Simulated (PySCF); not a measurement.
Compound: C₄H₈FSSi₂ (doublet state).
Geometry (GFN2-xTB, Å), atoms numbered from 1 in this order:
```
atom  x, y, z in Å
C1    -2.1209   -0.4137   -1.1366
C2    -1.2523   -0.3162   -0.1444
C3    -0.1586   -1.2912    0.2409
C4     0.4425   -0.5063    1.4267
S5     2.2399   -0.1667    1.2860
Si6    2.3847    1.0031   -0.4975
Si7   -0.8502    0.9056    1.2376
F8    -0.3163    2.3584    0.7719
H9    -2.1276   -1.2594   -1.8084
H10   -2.8577    0.3495   -1.3213
H11    0.5606   -1.4450   -0.5655
H12   -0.5502   -2.2650    0.5362
H13    0.3741   -1.0567    2.3642
H14    3.4988    0.4746   -1.2691
H15    2.4600    2.4245   -0.2082
H16   -1.7344    1.2135    2.3437
```

The hyperfine couplings belong to this conformer and change with its torsions.

The species is `C=C1C[C@@H](S[SiH2])[Si@H]1F` [radical].

Computed with PySCF, UKS B3LYP, pcH-1 on C F H S Si, non-relativistic, mean-field spin-orbit, GIAO. The structure is a single GFN2-xTB conformer in the gas phase; no vibrational or solvent corrections. GFN2-xTB frequencies show an imaginary mode (22i cm⁻¹), so this geometry is no minimum at that level. A GFN2-xTB geometry isn't a minimum of the functional, and hyperfine couplings can be far from their values at a DFT geometry, by a factor of two or more for some ions and for spin on atoms past the first row. Stability of the SCF solution: not tested.

(1) Give the principal g shifts and their parts.

(2) At 33.966 GHz, how far is the centre of the isotropic spectrum from where a free electron (g = 2.002319) resonates?

(3) What effective moment and Curie constant follow for a powder?

(4) In a frozen sample, at which fields do the three g values resonate at 9.5, 34, 94 and 263 GHz (hyperfine left aside), and which band first spreads them over more than twice a line width of 0.3 mT?

## Answers

(1) 
```json
{"Δg (ppt)": "relativistic mass correction", "1": "-0.14", "2": "-0.14", "3": "-0.14"}
{"Δg (ppt)": "gauge correction", "1": "0.00", "2": "0.02", "3": "0.02"}
{"Δg (ppt)": "orbital Zeeman/spin–orbit", "1": "-0.02", "2": "2.68", "3": "5.76"}
{"Δg (ppt)": "total", "1": "-0.16", "2": "2.56", "3": "5.64"}
```

So g = 2.00216, 2.00488, 2.00796 and g_iso = 2.00500; the tensor is rhombic: the two nearest values differ by 47 % of g3 − g1. Axes: g3 points within 14° of the Si6–H14 bond.

(2) B = hν/(g μB) with μB/h = 13.99624 MHz/mT gives 1211.99 mT for the free electron and 1210.37 mT at g_iso, 1.62 mT lower.

(3) With the mean of g² = 4.0200 and S(S+1) = 0.75: μ_eff = √(⟨g²⟩S(S+1)) = 1.736 μB and χT = 0.12505·⟨g²⟩·S(S+1) = 0.377 cm³ K/mol (cgs; spin-Hamiltonian part alone).

(4) 
```csv
band,GHz,B(g3) mT,B(g2) mT,B(g1) mT,spread mT
X,9.5,338.03,338.55,339.01,0.98
Q,34.0,1209.79,1211.66,1213.30,3.51
W,94.0,3344.73,3349.87,3354.42,9.70
J,263.0,9358.12,9372.51,9385.25,27.13
```

The spread grows in proportion to the frequency. X band is the first where it exceeds 0.6 mT.

The largest Mulliken spin populations are on Si6 (+0.90) and S5 (+0.06). Si6 is the only atom above +0.15. The angles at Si6 add up to 334.0°, so it is pyramidal.

The HOMO–LUMO gaps are 4.26 eV among the α and 3.53 eV among the β orbitals.

Timing: the PySCF run behind this (16 atoms in its input) took 2.2 min (wall time) on one thread of Arm Neoverse V2, with a peak memory of 1.1 GiB. The host was shared with other jobs.
